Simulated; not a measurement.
Series SiH3X: r2SCAN-D4/def2-TZVP single points on relaxed structures, gas phase. Binding counts from free atoms in the multiplicity of their measured ground term, without zero-point energy. The structures are stationary points that may keep the symmetry of their start.

Problem. Estimate the order by vertical IE (eV), lowest first.
A. Si(PMe2)H3 (C2H9PSi) (singlet)
B. Si(eta1-allyl)H3 (C3H8Si) (singlet)
C. Si(OEt)H3 (C2H8OSi) (singlet)

Solution. A (8.47), B (9.14), C (9.98).

In full:

| species | atoms | state | geometry | HOMO (eV) | LUMO (eV) | gap (eV) | vertical IE (eV) | vertical triplet (eV) | binding per atom (eV) | point group (within 0.1 Å) |
| --- | --- | --- | --- | --- | --- | --- | --- | --- | --- | --- |
| Si(OEt)H3 (C2H8OSi) | 12 | singlet | r2SCAN-D4/def2-SVP | -6.87 | -0.10 | 6.78 | 9.98 | 6.37 | 3.75 | Cs |
| Si(eta1-allyl)H3 (C3H8Si) | 12 | singlet | PBE0-D4/def2-SVP | -6.28 | -0.67 | 5.61 | 9.14 | 3.98 | 3.86 | – |
| Si(PMe2)H3 (C2H9PSi) | 13 | singlet | PBE-D4/def2-SVP | -5.75 | -0.22 | 5.53 | 8.47 | 4.69 | 3.50 | Cs |

The gap (eV) runs from 5.53 (Si(PMe2)H3) to 6.78 (Si(OEt)H3). The vertical IE (eV) runs from 8.47 (Si(PMe2)H3) to 9.98 (Si(OEt)H3). The vertical triplet (eV) runs from 3.98 (Si(eta1-allyl)H3) to 6.37 (Si(OEt)H3).

Time and hardware: 15 of the runs behind this (inputs of 12 to 13 atoms) needed 3.1 to 25 s of wall time each (median 7 s), on 4 threads of Intel Xeon at 2.5 GHz or Intel Xeon at 2.7 GHz. The hosts were shared, and the program was a development build.
